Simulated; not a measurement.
Consider the substitution at a C–Si bond: `C=C[SiH](O)O` + `Cl[SiH2][NH][GeH3]` → `C=C[N]([GeH3])[SiH2]Cl` + `O[SiH2]O`.

Calculated with an electronic-structure code (gas phase, PBE0-D4/def2-TZVP geometries, no zero-point term in ΔE). CBS: MP2 limit from def2 TZ/QZ plus the TZ coupled-cluster correction, frozen cores. DFT in def2-TZVPP. For Ge outer-core shells are correlated without core-valence functions, which leaves a few kJ/mol of doubt a bond. Scalar relativity is left out up to krypton. Each species was taken in one conformer, which may not be the lowest.

| level | ΔE (kJ/mol) |
| --- | --- |
| r2SCAN | 47.8 |
| SCS-MP2/def2-TZVPP | 47.0 |
| CCSD/def2-TZVPP | 51.7 |
| SCS-MP2/def2-QZVPP | 48.1 |

Question: What does CCSD(T)/CBS give? (Best estimate.)

Answer: Computed: +49.6 kJ/mol. The listed levels differ from it by -1.8, -2.6, 2.1, -1.5 kJ/mol.

Largest T1 diagnostic among the species: 0.012.

In def2-TZVPP, CCSD(T) changes the Hartree–Fock value by −14.3 kJ/mol (the triples alone add −3.3 kJ/mol) and MP2 changes it by −18.1 kJ/mol. From PBE to PBE0 (25 % exact exchange), in def2-TZVPP and without D4, ΔE moves by +4.2 kJ/mol.

CCSD(T)/CBS has its own doubt, a few kJ/mol and more with outer-core shells, so smaller differences from it don't rank the levels.

Wall times of runs on species here (7 to 14 atoms): PBE0-D4/def2-TZVPP single point (4 runs), 0.9 to 9 s each on 2 to 4 threads, plus one NVIDIA H100 GPU for one of the runs; PBE0-D4/def2-TZVP vibrational analysis (3 runs), 27 s to 2.3 min each on 4 threads. They ran on various AMD EPYC and Arm Neoverse processors. The hosts and some GPUs were shared with other jobs. The program was a development build.
